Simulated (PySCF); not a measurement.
Cartesian coordinates in Å; atom numbers follow the order of the lines, from 1:
```xyz
14

Nb    0.144    0.002   -1.373
C    -1.259   -0.073    0.761
C    -0.493    1.113    0.774
C     0.882    0.755    0.806
C     0.962   -0.659    0.806
C    -0.362   -1.169    0.761
H    -2.345   -0.135    0.697
H    -0.884    2.129    0.734
H     1.727    1.443    0.811
H     1.881   -1.245    0.806
H    -0.637   -2.222    0.715
O     1.728   -0.013   -1.973
F    -0.667    1.520   -2.132
F    -0.696   -1.490   -2.150
```

Geometry: PBE0-D3(BJ)/def2-SVP; GIAO shifts from PySCF, gas phase, scalar relativity only through the core potential, averaged over equivalent atoms.

At KT2/pcSseg-1 (def2-TZVP on Nb) (201 basis functions, 2.4 min wall time on 1 thread of an Intel Xeon, shared host):
```
           atoms  δ (ppm)
  C2/C3/C4/C5/C6    109.9
H7/H8/H9/H10/H11     6.43
             O12    880.0
         F13/F14     86.5
```

Scale: TMS for 13C (σref 183.22), 1H (σref 31.18); 17O (σref 330.66) vs H2O; CFCl3 for 19F (σref 138.57) (reference shieldings calculated alike).

Q: What do these become at PBE0/pcSseg-1 (def2-TZVP on Nb)?

A: 
| atoms | δ at PBE0/pcSseg-1 (def2-TZVP on Nb) | change |
| --- | --- | --- |
| C2/C3/C4/C5/C6 | 118.8 | +8.9 |
| H7/H8/H9/H10/H11 | 6.61 | +0.18 |
| O12 | 961.9 | +81.9 |
| F13/F14 | 85.2 | -1.3 |

Chemical shifts δ = σref − σ; 13C (184.41 ppm), 1H (31.27 ppm) against TMS; 17O (334.56 ppm) vs H2O; 19F (177.25 ppm) vs CFCl3, all at this level.

The largest change is at O12 (oxygen bonded to Nb). Cost: 201 basis functions, 110 s wall time on 1 thread of an Intel Xeon, shared host.

Nb is described by an effective core potential, so it has no shielding of its own here; spin–orbit effects on the atoms bonded to it, which can be large, are absent, and the values of these neighbours are rough. Unscaled 19F shifts against computed CFCl3 carry errors that often reach 10 to 50 ppm. Unscaled 17O shifts of doubly bonded oxygen tend to come out too high, by tens of ppm or more. Experimental scales use liquid or dissolved standards, which lie at an offset from isolated H2O (liquid H2O: subtract about 36 ppm).
